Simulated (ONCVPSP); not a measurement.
# Th (Z = 90) ONCV: all-electron and pseudo phase curves

- Element: Th
- Generator: ONCVPSP 4.0.1
- Type: optimised norm-conserving Vanderbilt (ONCV)
- Functional: PBE
- Relativity: scalar-relativistic
- Frozen core: [Xe] 4f14 5d10
- Valence charge: 12
- Reference configuration: 6s2 6p6 6d2 7s1 7p1
- Partial waves: 6s+7s: rc 2.45 bohr, ncon 4, nbas 7, qcut 5.4 1/bohr, 3 projectors, debl 2.6 Ha; 6p+7p: rc 2.65 bohr, ncon 4, nbas 9, qcut 6.4 1/bohr, 2 projectors; 6d: rc 3.55 bohr, ncon 4, nbas 9, qcut 5.1 1/bohr, 2 projectors, debl 3.6 Ha; f scattering state at 0.12 Ha: rc 2.85 bohr, ncon 5, nbas 8, qcut 4 1/bohr, 2 projectors, debl 3.3 Ha
- Local potential: polynomial inside 1.85 bohr (lpopt 5, dvloc0 2 Ha)
- Core correction: none

In the f channel the program set the typed energies aside and used -0.187, 3.113 Ha.

The phase is arctan(r·R′/R) of the radial function R(r), unwrapped; energies in Ha, scanned from -3 to 5 Ha. A pole is an energy at which the radial function vanishes at the test radius. The pseudo phase is shifted by a multiple of π to meet the all-electron one at the reference energy, and phase errors are pseudo minus all-electron; the curves can meet again beyond the range given. Levels narrower than the energy grid can be missing from the lists of poles.

```json
{"channel": "s", "radius (bohr)": "2.49", "reference energy (Ha)": "-0.19", "poles, all-electron": "-1.53, 3.00", "poles, pseudo": "-1.53, 3.00", "unbroken range about the reference energy with phases within 0.05 rad": "the whole range", "phase error 1 Ha above the reference energy (rad)": "+0.000"}
{"channel": "p", "radius (bohr)": "2.69", "reference energy (Ha)": "-0.07", "poles, all-electron": "-0.60, 3.29", "poles, pseudo": "-0.60, 3.19", "unbroken range about the reference energy with phases within 0.05 rad": "below 4.1", "phase error 1 Ha above the reference energy (rad)": "-0.005"}
{"channel": "d", "radius (bohr)": "3.60", "reference energy (Ha)": "-0.15", "poles, all-electron": "0.09, 2.08", "poles, pseudo": "0.09, 2.03, 4.83", "unbroken range about the reference energy with phases within 0.05 rad": "below 0.6", "phase error 1 Ha above the reference energy (rad)": "-0.208"}
{"channel": "f", "radius (bohr)": "2.89", "reference energy (Ha)": "-0.19", "poles, all-electron": "-0.10, 2.17", "poles, pseudo": "-0.09, 2.21", "unbroken range about the reference energy with phases within 0.05 rad": "below 0.4", "phase error 1 Ha above the reference energy (rad)": "+0.221"}
```

Phases in the s channel:

| E (Ha) | all-electron | pseudo |
| --- | --- | --- |
| -2.98 | 1.286 | 1.286 |
| -2.54 | 1.187 | 1.187 |
| -2.10 | 0.666 | 0.667 |
| -1.66 | -1.463 | -1.463 |
| -1.22 | -1.711 | -1.711 |
| -0.78 | -1.843 | -1.843 |
| -0.34 | -2.026 | -2.026 |
| 0.10 | -2.494 | -2.494 |
| 0.54 | -3.686 | -3.686 |
| 0.98 | -4.294 | -4.294 |
| 1.42 | -4.492 | -4.492 |
| 1.86 | -4.588 | -4.588 |
| 2.30 | -4.647 | -4.647 |
| 2.74 | -4.690 | -4.690 |
| 3.18 | -4.726 | -4.726 |
| 3.62 | -4.762 | -4.762 |
| 4.06 | -4.801 | -4.801 |
| 4.50 | -4.854 | -4.854 |
| 4.94 | -4.940 | -4.941 |

Timing: the ONCVPSP run behind this took 4.9 s of wall time on one thread (processor not recorded).
